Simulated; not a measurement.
H2ClNSi, SMILES `N[Si]Cl` (lower singlet) (charge 0, multiplicity 1). This singlet lies 2.47 eV below the relaxed triplet at the level frozen-core CCSD(T)/cc-pVTZ.

Cartesian coordinates (Å):
SMILES: [Si](Cl)N
```xyz
5

N     -0.6583     0.0177     0.0007
Si     0.6494    -1.0693     0.0138
Cl     2.2114     0.3407    -0.0080
H     -0.5913     1.0250    -0.0132
H     -1.6112    -0.3141     0.0067
```
Charge 0, multiplicity 1.

Task: Give the natural occupations of the active orbitals, the CASSCF energy and the corrected energy for frozen-core SC-NEVPT2@CASSCF(2e,2o)/cc-pVTZ // PBE0-D3(BJ)/def2-TZVP.

Result: 
natural occupations: 1.93, 0.07
CASSCF energy: -804.1810 Ha
corrected energy: -804.6609 Ha
